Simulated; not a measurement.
The same group exchange along the group B, Al, In.

Computed with an electronic-structure code on PBE0-D4/def2-TZVP structures; ΔE is electronic, products minus reactants. CCSD(T)/CBS is the MP2 limit (def2-TZVPP, def2-QZVPP) plus CCSD(T) − MP2 in def2-TZVPP, frozen cores. This one scheme is used for every species. Functionals use def2-TZVPP. B3LYP here is the variant with VWN-RPA as its local correlation; programs differ in this. Elements past krypton have def2 core potentials. For In outer-core shells are correlated without core-valence functions, which leaves a few kJ/mol of doubt a bond. Each species was taken in one conformer, which may not be the lowest.

```csv
reaction,CCSD(T)/CBS(def2) (kcal/mol)
`NBO` + `C#C` → `C#CBN` + H₂O,14.8
`[NH2][AlH][OH]` + `C#C` → `C#[C][AlH][NH2]` + H₂O,16.3
`[NH2][InH][OH]` + `C#C` → `C#[C][InH][NH2]` + H₂O,?
```

(1) Fill in the missing values. (Best estimate.)

Largest T1 diagnostic: 0.016, for `[NH2][InH][OH]`.

Answers

(1) The calculation gave: `[NH2][InH][OH]` + `C#C` → `C#[C][InH][NH2]` + H₂O: -0.1 kcal/mol.

Wall-clock times of runs on species here (3 to 8 atoms): PBE0-D4/def2-TZVPP single point (8 runs), 0.2 to 3.1 s each; PBE0-D4/def2-TZVP vibrational analysis (8 runs), 0.8 s to 2.3 min each. They ran on 2 threads of AMD EPYC 7R13 or Arm Neoverse V1 (where recorded). Some hosts were shared with other jobs. The program was a development build.
